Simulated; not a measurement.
All-electron atom: Nb+ in [Kr] 4d4 (the NIST ground configuration). Calculated with a radial shooting solver on a logarithmic mesh with Libxc functionals: Dirac Kohn-Sham, PBE, spin-unpolarised, spherical densities, finite nucleus; open shells fill j = l - 1/2 first; Fermi nuclear charge, rms radius 4.324 fm.

Spin-orbit splittings of the eigenvalues, e(l+1/2) - e(l-1/2), with zeta = 2 splitting/(2l+1) and mean radii in bohr:

shell  occ.  splitting (eV)  zeta (eV)  <r> j=l-1/2  <r> j=l+1/2
2p        6           95.78      63.85       0.1346       0.1391
3p        6           15.51      10.34       0.4386       0.4491
3d       10           2.887      1.155       0.4310       0.4345
4p        6           2.086      1.391        1.284        1.315
4d        4          0.1659    0.06635        2.053        2.077
5p        0          0.1551     0.1034        4.286        4.376

Run time: the calculation behind this took 0.13 s (wall time) on one thread (processor not recorded).
